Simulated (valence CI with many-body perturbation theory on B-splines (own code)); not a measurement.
Values are calculated unless marked as measured or tabulated.
# Bh42+: magnetic and hyperfine properties of the levels

Method: configuration interaction combined with many-body perturbation theory (CI+MBPT): five valence electrons over a frozen Dirac-Fock core [Kr] 4d10 4f14, a basis of 11 s, 11 p, 10 d, 8 f, 5 g, 2 h functions for each j, with the one-electron correlation potential Σ1, the two-electron term Σ2, the three-electron term Σ3, Breit, model QED; selected CI, second order for the rest, scaled by the run's own slope (own B-spline code, finite nucleus).

The last digits are not significant, and no measured levels were compared; by estimate large intervals hold to a few tenths of a per cent, small ones and those within an open d or f shell to about a per cent. The list stops below the first excitations out of the core. The start configuration was taken from a lighter ion of the sequence.

A/g_I is the dipole constant over the nuclear g factor μ/I (μ in nuclear magnetons, uniformly magnetised nucleus), B/Q the quadrupole constant per barn. Both hold the static response of the core; the bare values leave it out. Large factors of s and p1/2 electrons are usually good to 5 to 10 %; those of open d and f shells near neutrality can be off by tens of per cent, and small factors of p3/2, d and f electrons come from cancelling terms and can be off by a factor of two or in sign, in half-filled shells by more. B is blank for J = 1/2, where it vanishes, and for nearly pure S terms. Energies count from the lowest level.

Levels are named by their leading jj configuration (3d3/2^4 stands for four electrons in 3d with j = 3/2), which in mixed levels can hold well under half, so a name can repeat and another be missing.

```tsv
Level	E (cm⁻¹)	g	A/g_I (MHz)	A/g_I bare	B/Q (MHz/b)	B/Q bare
(5s^2 5p1/2^2 5p3/2) J=3/2	0	1.341	62600	57700	151000	145000
(5s^2 5p1/2^2 5d3/2) J=3/2	1234200	0.789	33400	31600	28000	25400
(5s^2 5p1/2 5p3/2^2) J=3/2	1535700	1.463	-249000	-244000	10600	10200
(5s^2 5p1/2^2 5d5/2) J=5/2	1551900	1.201	12300	11600	18100	15400
(5s^2 5p1/2 5p3/2^2) J=5/2	1569100	1.196	376000	361000	141	180
(5s^2 5p1/2 5p3/2^2) J=1/2	1614700	0.659	1630000	1570000		
(5s 5p1/2^2 5p3/2^2) J=5/2	2351100	1.469	865000	831000	29100	28000
(5s 5p1/2^2 5p3/2^2) J=1/2	2449300	2.038	4040000	3890000		
(5s 5p1/2^2 5p3/2^2) J=3/2	2456600	1.186	-719000	-698000	-21200	-20400
```

Time and hardware: the run behind this needed 2 min of wall time on one thread of Arm Neoverse V2. The host was shared with other jobs.
